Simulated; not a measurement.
Results of a calculation; reference values are marked as such.
Tl I, configuration [Hg] 5f1 (not the ground configuration).

Level of theory: Dirac Kohn-Sham, PBE, spin-unpolarised, spherical densities, finite nucleus; open shells are shared between the two j in proportion to 2j + 1; Fermi nuclear charge, rms radius 5.4759 fm (a radial shooting solver on a logarithmic mesh with Libxc functionals).

Energy parts (eV):
| part | energy |
|---|---|
| total | -551938.91 |
| kinetic | 638998.29 |
| electron-nucleus | -1393759.03 |
| Hartree | 213208.64 |
| exchange-correlation | -10386.80 |

Orbitals (lengths in bohr, moments of r in powers of bohr; <r^-3> diverges for s and p1/2; r(90%) holds 90 % of the orbital's charge):
orbital      occ.  eigenvalue (eV)     <r^-3>    <1/r>  r(90%)  small-component weight
1s1/2           2        -85438.29          -    99.36  0.0299                9.51e-02
2s1/2           2        -15204.94          -    24.52   0.107                2.19e-02
2p1/2           2        -14600.97          -    24.49  0.0934                2.20e-02
2p3/2           4        -12535.55      22400    19.69   0.105                1.94e-02
3s1/2           2        -3633.139          -    8.998   0.261                7.35e-03
3p1/2           2        -3359.509          -    8.912   0.252                7.30e-03
3p3/2           4        -2900.343       5261    7.658   0.275                6.55e-03
3d3/2           4        -2446.855      921.9    7.558   0.248                6.44e-03
3d5/2           6        -2348.785      756.6    7.276   0.254                6.24e-03
4s1/2           2        -815.1125          -    3.817   0.562                2.52e-03
4p1/2           2        -696.9783          -    3.708   0.571                2.42e-03
4p3/2           4        -585.3511       1284    3.274   0.620                2.13e-03
4d3/2           4        -392.0896      203.4    3.075   0.646                1.93e-03
4d5/2           6        -371.2605      163.0    2.976   0.662                1.86e-03
4f5/2           6        -121.8156      35.23    2.625   0.740                1.49e-03
4f7/2           8        -117.2168      33.41    2.587   0.751                1.46e-03
5s1/2           2        -136.1088          -    1.570    1.25                6.61e-04
5p1/2           2         -96.4521          -    1.446    1.36                5.74e-04
5p3/2           4         -76.2517      228.1    1.285    1.50                4.83e-04
5d3/2           4         -22.3759      22.28   0.9758    2.07                2.89e-04
5d5/2           6         -20.1684      17.20   0.9359    2.16                2.68e-04
5f5/2    0.428571          -0.4344  0.0003970  0.06345    23.9                8.67e-07
5f7/2    0.571429          -0.4344  0.0003966  0.06345    23.9                8.67e-07
6s1/2           2         -14.5797          -   0.5348    3.51                9.08e-05

The highest occupied level is 5f7/2 at -0.434 eV. The electron density at the nucleus is 2.523e+06 e/bohr^3. Summed over all electrons, <r^2> = 378.8 bohr^2, which gives a Langevin (diamagnetic) susceptibility term of -300 x 10^-6 cm^3/mol. The density falls to 0.001 e/bohr^3 at r = 3.96 bohr.

The calculation behind this took 0.29 s (wall time) on one thread of Arm Neoverse N1. The host was shared with other jobs, which can slow a run.
